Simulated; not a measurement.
Born–Oppenheimer molecular dynamics of C2H9BO (13 atoms, charge 0, multiplicity 1). It starts from a rough guess of a transition structure, not a stationary point.

Level of theory: UKS r2SCANh/6-31G*.

| Quantity | Value |
| --- | --- |
| ensemble | NVE (velocity Verlet) |
| time step | 0.5 fs |
| steps asked | 150 |
| starting velocities drawn for | 300 K |
| seed | 682539 |

Frames 0.5 fs apart, positions in Å, forces in eV/Å.

Velocities at 25.0 fs (Å/ps):

```
B -6.17 9.65 3.37
H -16.84 11.23 -48.11
C 1.42 -7.09 -3.13
C -0.14 0.20 0.72
H 53.58 -19.01 70.58
O 0.20 -0.05 -5.61
H 14.16 18.25 29.28
H -2.72 -6.49 -1.17
H 3.47 7.86 7.88
H -21.11 -19.11 29.07
H 11.71 0.85 1.28
H 8.73 0.29 -5.58
H -3.15 -14.37 -1.59
```

```xyz
13
Properties=species:S:1:pos:R:3:forces:R:3 time_fs=25.0 energy_less_start_eV=-0.484 T=640
B -0.295 0.204 -0.231 1.17 -1.48 1.70
H -0.873 0.781 -1.077 -0.60 0.36 -0.34
C 1.088 0.901 0.216 0.81 0.11 -1.04
C -1.115 -0.598 0.914 -1.65 0.17 0.03
H 0.120 -1.847 -1.800 -0.28 0.27 0.03
O 0.386 -1.176 -1.155 0.38 -0.43 -0.07
H 0.707 1.742 0.755 -0.29 1.06 0.63
H 1.852 0.460 0.927 -0.88 -0.05 -0.94
H 1.594 1.383 -0.679 -0.10 -0.55 0.95
H -1.806 0.174 1.354 0.36 -0.49 -0.12
H -0.642 -1.107 1.827 -0.24 0.54 -1.61
H -1.851 -1.298 0.381 0.94 0.51 0.95
H 1.322 -0.994 -1.252 0.37 -0.02 -0.17
13
Properties=species:S:1:pos:R:3:forces:R:3 time_fs=25.5 energy_less_start_eV=-0.484 T=640
B -0.298 0.209 -0.229 0.89 -1.19 1.31
H -0.882 0.787 -1.102 -0.32 0.10 0.09
C 1.089 0.898 0.215 0.55 0.68 -0.67
C -1.115 -0.597 0.914 -1.70 0.27 0.15
H 0.147 -1.856 -1.764 -0.77 -0.77 -0.86
O 0.386 -1.176 -1.158 0.73 0.49 0.72
H 0.714 1.752 0.770 -0.11 0.56 0.29
H 1.850 0.456 0.925 -0.83 -0.10 -0.92
H 1.596 1.387 -0.674 -0.08 -0.56 0.90
H -1.816 0.164 1.368 0.46 -0.53 -0.22
H -0.637 -1.105 1.825 -0.24 0.53 -1.63
H -1.846 -1.297 0.380 0.90 0.45 0.92
H 1.321 -1.001 -1.253 0.51 0.07 -0.09
13
Properties=species:S:1:pos:R:3:forces:R:3 time_fs=26.0 energy_less_start_eV=-0.451 T=618
B -0.301 0.213 -0.227 0.64 -0.92 0.95
H -0.892 0.793 -1.126 -0.06 -0.14 0.50
C 1.090 0.894 0.213 0.25 1.24 -0.30
C -1.116 -0.597 0.915 -1.69 0.42 0.22
H 0.171 -1.867 -1.731 -1.18 -1.84 -1.62
O 0.386 -1.176 -1.160 1.06 1.44 1.40
H 0.720 1.764 0.786 0.06 0.06 -0.05
H 1.845 0.453 0.921 -0.74 -0.18 -0.85
H 1.597 1.388 -0.667 -0.05 -0.53 0.79
H -1.825 0.152 1.382 0.53 -0.54 -0.30
H -0.632 -1.103 1.820 -0.21 0.48 -1.57
H -1.838 -1.296 0.380 0.81 0.35 0.86
H 1.321 -1.008 -1.254 0.59 0.16 -0.02
13
Properties=species:S:1:pos:R:3:forces:R:3 time_fs=26.5 energy_less_start_eV=-0.410 T=590
B -0.303 0.217 -0.224 0.41 -0.69 0.63
H -0.902 0.799 -1.149 0.16 -0.33 0.86
C 1.091 0.891 0.211 -0.09 1.72 0.04
C -1.117 -0.597 0.915 -1.63 0.60 0.25
H 0.193 -1.882 -1.702 -1.43 -2.63 -2.05
O 0.387 -1.176 -1.163 1.29 2.14 1.74
H 0.727 1.776 0.802 0.19 -0.39 -0.35
H 1.839 0.449 0.915 -0.60 -0.27 -0.73
H 1.599 1.389 -0.657 0.01 -0.48 0.63
H -1.833 0.140 1.395 0.57 -0.52 -0.37
H -0.627 -1.100 1.811 -0.14 0.40 -1.44
H -1.829 -1.293 0.383 0.66 0.20 0.74
H 1.322 -1.014 -1.255 0.60 0.24 0.04
13
Properties=species:S:1:pos:R:3:forces:R:3 time_fs=27.0 energy_less_start_eV=-0.391 T=577
B -0.306 0.221 -0.222 0.22 -0.49 0.35
H -0.911 0.804 -1.170 0.34 -0.49 1.15
C 1.091 0.888 0.209 -0.45 2.11 0.35
C -1.118 -0.597 0.916 -1.53 0.83 0.23
H 0.211 -1.904 -1.677 -1.47 -2.85 -1.99
O 0.387 -1.175 -1.165 1.38 2.28 1.62
H 0.734 1.787 0.817 0.29 -0.76 -0.61
H 1.832 0.444 0.908 -0.44 -0.39 -0.56
H 1.600 1.389 -0.647 0.10 -0.39 0.42
H -1.839 0.126 1.407 0.57 -0.45 -0.41
H -0.623 -1.095 1.799 -0.03 0.28 -1.24
H -1.817 -1.290 0.387 0.47 0.01 0.59
H 1.325 -1.021 -1.257 0.55 0.30 0.09
13
Properties=species:S:1:pos:R:3:forces:R:3 time_fs=27.5 energy_less_start_eV=-0.399 T=582
B -0.308 0.225 -0.219 0.06 -0.33 0.12
H -0.920 0.808 -1.188 0.48 -0.60 1.39
C 1.092 0.886 0.207 -0.81 2.41 0.61
C -1.119 -0.596 0.916 -1.38 1.09 0.16
H 0.226 -1.933 -1.658 -1.34 -2.39 -1.49
O 0.388 -1.175 -1.167 1.35 1.78 1.07
H 0.742 1.796 0.831 0.35 -1.04 -0.81
H 1.823 0.439 0.899 -0.24 -0.52 -0.37
H 1.602 1.387 -0.635 0.20 -0.29 0.18
H -1.844 0.111 1.419 0.54 -0.36 -0.42
H -0.619 -1.090 1.784 0.13 0.13 -0.96
H -1.805 -1.286 0.393 0.23 -0.22 0.39
H 1.329 -1.026 -1.258 0.44 0.34 0.13
13
Properties=species:S:1:pos:R:3:forces:R:3 time_fs=28.0 energy_less_start_eV=-0.413 T=590
B -0.311 0.229 -0.216 -0.07 -0.20 -0.07
H -0.928 0.811 -1.203 0.59 -0.67 1.57
C 1.093 0.884 0.206 -1.17 2.60 0.82
C -1.121 -0.595 0.917 -1.20 1.37 0.04
H 0.238 -1.967 -1.641 -1.11 -1.43 -0.76
O 0.389 -1.173 -1.169 1.26 0.81 0.30
H 0.750 1.803 0.843 0.37 -1.25 -0.95
H 1.814 0.432 0.889 -0.03 -0.65 -0.16
H 1.604 1.385 -0.623 0.31 -0.16 -0.09
H -1.848 0.095 1.429 0.48 -0.24 -0.40
H -0.615 -1.085 1.766 0.31 -0.04 -0.64
H -1.792 -1.284 0.400 -0.03 -0.48 0.17
H 1.335 -1.030 -1.258 0.28 0.35 0.16
13
Properties=species:S:1:pos:R:3:forces:R:3 time_fs=28.5 energy_less_start_eV=-0.407 T=586
B -0.313 0.233 -0.214 -0.17 -0.11 -0.22
H -0.934 0.812 -1.214 0.66 -0.72 1.69
C 1.093 0.883 0.204 -1.49 2.70 1.00
C -1.123 -0.594 0.917 -1.01 1.65 -0.12
H 0.247 -2.005 -1.627 -0.86 -0.27 -0.03
O 0.390 -1.172 -1.171 1.19 -0.35 -0.45
H 0.760 1.806 0.852 0.37 -1.37 -1.03
H 1.804 0.424 0.878 0.17 -0.78 0.05
H 1.607 1.383 -0.611 0.43 -0.03 -0.36
H -1.850 0.078 1.438 0.38 -0.10 -0.35
H -0.609 -1.079 1.747 0.52 -0.23 -0.27
H -1.780 -1.282 0.407 -0.29 -0.74 -0.07
H 1.340 -1.034 -1.258 0.10 0.34 0.17
13
Properties=species:S:1:pos:R:3:forces:R:3 time_fs=29.0 energy_less_start_eV=-0.373 T=563
B -0.316 0.237 -0.211 -0.25 -0.05 -0.34
H -0.939 0.811 -1.221 0.70 -0.73 1.76
C 1.094 0.882 0.203 -1.74 2.72 1.13
C -1.126 -0.593 0.918 -0.81 1.89 -0.32
H 0.254 -2.043 -1.613 -0.64 0.83 0.56
O 0.392 -1.171 -1.172 1.14 -1.42 -1.05
H 0.770 1.807 0.859 0.35 -1.41 -1.06
H 1.796 0.413 0.868 0.34 -0.90 0.23
H 1.610 1.380 -0.600 0.54 0.09 -0.60
H -1.852 0.062 1.447 0.26 0.06 -0.28
H -0.603 -1.074 1.727 0.74 -0.42 0.09
H -1.768 -1.283 0.414 -0.53 -0.97 -0.29
H 1.347 -1.037 -1.258 -0.09 0.31 0.18
13
Properties=species:S:1:pos:R:3:forces:R:3 time_fs=29.5 energy_less_start_eV=-0.327 T=532
B -0.318 0.240 -0.209 -0.30 -0.02 -0.43
H -0.942 0.808 -1.224 0.72 -0.72 1.78
C 1.093 0.881 0.202 -1.90 2.66 1.21
C -1.128 -0.591 0.918 -0.63 2.04 -0.53
H 0.259 -2.079 -1.597 -0.47 1.75 0.97
O 0.393 -1.170 -1.174 1.11 -2.29 -1.45
H 0.781 1.804 0.864 0.31 -1.39 -1.04
H 1.787 0.401 0.859 0.46 -0.98 0.37
H 1.615 1.378 -0.591 0.62 0.18 -0.81
H -1.853 0.045 1.454 0.11 0.22 -0.18
H -0.595 -1.071 1.707 0.94 -0.58 0.42
H -1.757 -1.285 0.420 -0.71 -1.15 -0.47
H 1.353 -1.039 -1.258 -0.26 0.28 0.18
13
Properties=species:S:1:pos:R:3:forces:R:3 time_fs=30.0 energy_less_start_eV=-0.295 T=510
B -0.321 0.244 -0.206 -0.33 -0.01 -0.49
H -0.943 0.804 -1.223 0.70 -0.69 1.75
C 1.093 0.882 0.201 -1.93 2.51 1.25
C -1.131 -0.589 0.919 -0.46 2.04 -0.74
H 0.264 -2.111 -1.579 -0.33 2.42 1.20
O 0.395 -1.169 -1.177 1.09 -2.91 -1.68
H 0.793 1.797 0.866 0.25 -1.29 -0.96
H 1.780 0.386 0.850 0.51 -1.01 0.43
H 1.622 1.376 -0.583 0.66 0.23 -0.94
H -1.854 0.029 1.462 -0.04 0.38 -0.07
H -0.584 -1.068 1.689 1.09 -0.69 0.66
H -1.748 -1.290 0.425 -0.81 -1.23 -0.59
H 1.358 -1.041 -1.257 -0.40 0.24 0.17
13
Properties=species:S:1:pos:R:3:forces:R:3 time_fs=30.5 energy_less_start_eV=-0.297 T=512
B -0.324 0.248 -0.204 -0.33 -0.03 -0.52
H -0.943 0.798 -1.218 0.66 -0.63 1.67
C 1.092 0.882 0.201 -1.81 2.27 1.22
C -1.133 -0.586 0.919 -0.31 1.88 -0.90
H 0.267 -2.138 -1.558 -0.23 2.88 1.31
O 0.397 -1.169 -1.179 1.06 -3.31 -1.77
H 0.806 1.788 0.865 0.17 -1.11 -0.82
H 1.775 0.369 0.842 0.48 -0.97 0.42
H 1.630 1.375 -0.578 0.64 0.23 -0.99
H -1.855 0.014 1.469 -0.19 0.52 0.05
H -0.571 -1.067 1.672 1.15 -0.73 0.80
H -1.740 -1.299 0.429 -0.81 -1.21 -0.62
H 1.362 -1.042 -1.255 -0.49 0.21 0.16
```

Of the whole run (75 fs, mean temperature of the second half 530 K): The conserved energy stayed within 0.41 meV per atom of its start (net change 0.14 meV per atom), so the integration is sound. The kinetic energy rose, since the run started high on the potential surface and went downhill. It ends in pieces (C2H7B + H2O), so much of that is their flight and rotation, not heat. A run of 0.075 ps of so small a system gives no equilibrium averages. The orbitals stay closed-shell, which can raise the energy where a bond breaks towards radicals; this wasn't checked here.

Time of the run: 17 min on 2 threads of Arm Neoverse N1 (shared host), peak memory 0.26 GiB.
